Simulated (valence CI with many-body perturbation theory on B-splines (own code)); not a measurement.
Results of a calculation; reference values are marked as such.
Md50+: magnetic and hyperfine properties of the levels

Level of theory: relativistic CI+MBPT: five valence electrons over a frozen Dirac-Fock core [Kr] 4d10, radial functions for each j: 7 s, 7 p, 7 d, 7 f, 4 g, 2 h, with the one-electron correlation potential Σ1 (screened to all orders), the two-electron term Σ2, the three-electron term Σ3, Breit, model QED; selected single and double excitations, second order for the rest, scaled by the run's own slope (own B-spline code, finite nucleus).

No measured spectrum was set against this ion. As an estimate, large intervals hold to a few tenths of a per cent, small ones and those within an open d or f shell to about a per cent. Among the levels kept, up to 930 cm⁻¹ of a level comes from second order outside the variational space, and about a tenth of that is noise between levels of different J, which matters for small intervals. Only levels of the ground parity were solved; by the run's estimate the other parity begins above the list, which can be wrong where configurations are misplaced.

A/g_I is the dipole constant over the nuclear g factor μ/I (μ in nuclear magnetons, uniformly magnetised nucleus), B/Q the quadrupole constant per barn. Both hold the static response of the core; the bare values leave it out. Large factors of s and p1/2 electrons are usually good to 5 to 10 %; those of open d and f shells near neutrality can be off by tens of per cent, and small factors of p3/2, d and f electrons come from cancelling terms and can be off by a factor of two or in sign, in half-filled shells by more. B is blank for J = 1/2, where it vanishes, and for nearly pure S terms. Energies count from the lowest level.

Levels are named by their leading jj configuration (3d3/2^4 stands for four electrons in 3d with j = 3/2), which in mixed levels can hold well under half, so a name can repeat and another be missing. Letters in brackets count levels of one name in rising energy.

| Level | E (eV) | g | A/g_I (MHz) | A/g_I bare | B/Q (MHz/b) | B/Q bare |
| --- | --- | --- | --- | --- | --- | --- |
| (4f5/2^5) J=5/2 | 0.000 | 0.751 | 19300 | 18600 | -19300 | -17600 |
| (4f5/2^4 4f7/2) J=7/2 [a] | 19.485 | 0.972 | 13100 | 13300 | -16000 | -14700 |
| (4f5/2^4 4f7/2) J=5/2 [a] | 21.031 | 0.908 | 15600 | 15600 | -11400 | -10300 |
| (4f5/2^4 4f7/2) J=3/2 [a] | 21.971 | 0.837 | 18600 | 18400 | -5690 | -5030 |
| (4f5/2^4 4f7/2) J=1/2 | 24.010 | -0.067 | 43300 | 39500 |  |  |
| (4f5/2^4 4f7/2) J=15/2 | 25.031 | 0.989 | 13700 | 14000 | 4610 | 3720 |
| (4f5/2^4 4f7/2) J=9/2 [a] | 25.740 | 1.002 | 13000 | 13400 | -7570 | -7020 |
| (4f5/2^4 4f7/2) J=11/2 [a] | 27.357 | 0.999 | 13400 | 13800 | -1370 | -1420 |
| (4f5/2^4 4f7/2) J=13/2 | 28.065 | 0.991 | 13600 | 14000 | -1400 | -1550 |
| (4f5/2^4 4f7/2) J=7/2 [b] | 29.584 | 1.070 | 11400 | 12100 | 1060 | 901 |
| (4f5/2^4 4f7/2) J=9/2 [b] | 32.470 | 1.077 | 11600 | 12300 | 13100 | 11800 |
| (4f5/2^4 4f7/2) J=5/2 [b] | 34.690 | 1.249 | 6950 | 8400 | 2670 | 2290 |
| (4f5/2^4 4f7/2) J=11/2 [b] | 35.956 | 1.105 | 11200 | 12100 | 24800 | 22300 |
| (4f5/2^4 4f7/2) J=3/2 [b] | 37.330 | 1.501 | -781 | 1570 | 10700 | 9580 |
| (4f5/2^3 4f7/2^2) J=9/2 [a] | 43.053 | 1.026 | 11300 | 11500 | -12400 | -11300 |
| (4f5/2^3 4f7/2^2) J=5/2 [a] | 44.029 | 0.910 | 15800 | 15800 | -13100 | -11900 |
| (4f5/2^3 4f7/2^2) J=15/2 [a] | 45.093 | 1.056 | 11800 | 12500 | -3100 | -3150 |
| (4f5/2^3 4f7/2^2) J=3/2 [a] | 45.475 | 0.758 | 19400 | 18700 | 271 | 163 |
| (4f5/2^3 4f7/2^2) J=11/2 [a] | 45.569 | 1.040 | 11600 | 12000 | -8860 | -8130 |
| (4f5/2^3 4f7/2^2) J=7/2 [a] | 45.865 | 1.043 | 10600 | 10900 | 246 | 230 |
| (4f5/2^3 4f7/2^2) J=1/2 [a] | 46.115 | 0.203 | 40200 | 38200 |  |  |
| (4f5/2^3 4f7/2^2) J=13/2 [a] | 46.402 | 1.047 | 11800 | 12400 | -6610 | -6170 |
| (4f5/2^3 4f7/2^2) J=17/2 [a] | 47.176 | 1.016 | 12600 | 13000 | 12200 | 10800 |
| (4f5/2^4 4f7/2) J=7/2 [c] | 47.949 | 1.245 | 7400 | 8870 | 23300 | 20900 |
| (4f5/2^3 4f7/2^2) J=5/2 [b] | 48.927 | 1.144 | 7830 | 8560 | 1820 | 1700 |
| (4f5/2^3 4f7/2^2) J=7/2 [b] | 49.260 | 1.015 | 13400 | 14000 | -212 | -223 |
| (4f5/2^3 4f7/2^2) J=9/2 [b] | 49.765 | 1.078 | 10600 | 11200 | 10900 | 9750 |
| (4f5/2^3 4f7/2^2) J=15/2 [b] | 50.523 | 1.002 | 12900 | 13300 | 2210 | 1970 |
| (4f5/2^3 4f7/2^2) J=19/2 | 50.857 | 1.027 | 12500 | 13000 | 18600 | 16600 |
| (4f5/2^3 4f7/2^2) J=9/2 [c] | 50.912 | 1.033 | 12200 | 12700 | -1010 | -957 |
| (4f5/2^3 4f7/2^2) J=21/2 | 51.049 | 1.029 | 12600 | 13100 | 24800 | 22100 |
| (4f5/2^3 4f7/2^2) J=3/2 [b] | 51.075 | 1.562 | -6020 | -3960 | 8230 | 7390 |
| (4f5/2^3 4f7/2^2) J=17/2 [b] | 51.739 | 0.997 | 13400 | 13800 | -296 | -258 |
| (4f5/2^3 4f7/2^2) J=11/2 [b] | 51.742 | 1.019 | 12900 | 13400 | -1550 | -1480 |
| (4f5/2^3 4f7/2^2) J=13/2 [b] | 51.942 | 0.999 | 13600 | 14000 | -1050 | -954 |
| (4f5/2^3 4f7/2^2) J=13/2 [c] | 52.523 | 1.015 | 12600 | 13000 | 1110 | 981 |
| (4f5/2^3 4f7/2^2) J=11/2 [c] | 53.628 | 1.112 | 9810 | 10600 | 22100 | 19800 |
| (4f5/2^3 4f7/2^2) J=9/2 [d] | 53.657 | 1.052 | 12100 | 12700 | 1870 | 1640 |
| (4f5/2^3 4f7/2^2) J=5/2 [c] | 53.957 | 0.845 | 17900 | 17700 | 9020 | 8080 |
| (4f5/2^3 4f7/2^2) J=15/2 [c] | 55.540 | 1.066 | 11400 | 12000 | 7610 | 6570 |

Cost: the run behind this took 4.9 min of wall time on one thread of Intel Xeon at 2.3 GHz. The host was shared, so the time is rough.
